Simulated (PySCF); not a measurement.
Isomers of C5H10NSi2 (doublet state), one GFN2-xTB conformer each. Single-point energies are computed at B3LYP/pcH-1 (PySCF, gas phase, no added dispersion term), electronic only. GFN2-xTB treats the open shell by occupation alone, and not every SCF solution was tested for stability.

Question: Rank them by B3LYP/pcH-1 energy, lowest first (kcal/mol).
A. `[N:1]#[C:2]/[C:3]=[CH:4]\[SiH2:5][CH2:6][CH2:7][SiH3:8]` (doublet state) with C3–C4–Si5–C6 -84°, C4–Si5–C6–C7 53°, Si5–C6–C7–Si8 68°
B. `[CH:1]#[C:2][Si@@H:3]1[SiH:4][NH:5][CH2:6][C@H:7]1[CH3:8]` (doublet state) with C2–Si3–Si4–N5 -110°, Si3–Si4–N5–C6 -28°, Si4–N5–C6–C7 50°, N5–C6–C7–C8 -169°
C. `[CH:1]#[C:2][Si@@H:3]1[SiH2:4][N:5][CH2:6][C@H:7]1[CH3:8]` (doublet state) with C2–Si3–Si4–N5 -116°, Si3–Si4–N5–C6 -29°, Si4–N5–C6–C7 53°, N5–C6–C7–C8 -169°
D. `C#C[Si@H]1[SiH2]NC[C]1C` [radical]
E. `[CH:1]#[C:2][Si:3]1[SiH2:4][NH:5][CH2:6][C@@H:7]1[CH3:8]` (doublet state) with C2–Si3–Si4–N5 113°, Si3–Si4–N5–C6 -29°, Si4–N5–C6–C7 54°, N5–C6–C7–C8 76°

Answer: B (0.0), E (1.3), D (6.0), A (11.6), C (23.6).

As drawn, the lowest has an N–H bond, which the highest lacks. Neighbours under 5.0 kcal/mol apart (C#C[Si@@H]1[SiH]NC[C@H]1C and C#C[Si]1[SiH2]NC[C@@H]1C; C#C[Si]1[SiH2]NC[C@@H]1C and C#C[Si@H]1[SiH2]NC[C]1C) can change places with a better method, another conformer or zero-point energy. GFN2-xTB itself gives, in the same order: 2.3, 0.0, 13.0, 21.5, 9.6. GFN2-xTB puts C#C[Si]1[SiH2]NC[C@@H]1C lowest instead; measured from each level's own lowest isomer, the values differ by up to 14.0 kcal/mol (C#C[Si@@H]1[SiH2][N]C[C@H]1C: 9.6 against 23.6).

Cost: 5 timed runs behind this (inputs of 18 atoms) took 73 s to 2.7 min of wall time each (median 2.2 min), on one thread of various AMD EPYC and Arm Neoverse processors. The hosts were shared, so the times are rough.
